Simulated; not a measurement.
The tungsten ion W47+, 27 electrons, occupied as [Ar] 3d8.75 4d0.25 (fractional occupations, a model configuration).

Method: Dirac Kohn-Sham, PW91, spin-unpolarised, spherical densities, finite nucleus; open shells fill j = l - 1/2 first; Fermi nuclear charge, rms radius 5.3658 fm; computed with a radial shooting solver on a logarithmic mesh with Libxc functionals.

Energy parts (hartree):
| part | energy |
|---|---|
| total | -14511.2201 |
| kinetic | 16505.6421 |
| electron-nucleus | -33380.7806 |
| Hartree | 2596.1018 |
| exchange-correlation | -232.1834 |

Orbitals (lengths in bohr, moments of r in powers of bohr; r(90%) holds 90 % of the orbital's charge):
orbital,occ.,eigenvalue (hartree),r(90%)
1s1/2,2,-2643.386,0.0334
2s1/2,2,-531.4272,0.120
2p1/2,2,-512.8462,0.105
2p3/2,4,-462.8034,0.116
3s1/2,2,-186.8276,0.286
3p1/2,2,-178.8223,0.277
3p3/2,4,-167.3047,0.295
3d3/2,4,-154.3171,0.266
3d5/2,4.75,-151.7502,0.271
4d3/2,0.25,-80.36866,0.554
4d5/2,0,-79.47169,0.561

The highest occupied level is 4d3/2 at -2186.9 eV. The electron density at the nucleus is 1.416e+06 e/bohr^3.

Run time: the run behind this took 0.09 s (wall time) on one thread (processor not recorded).
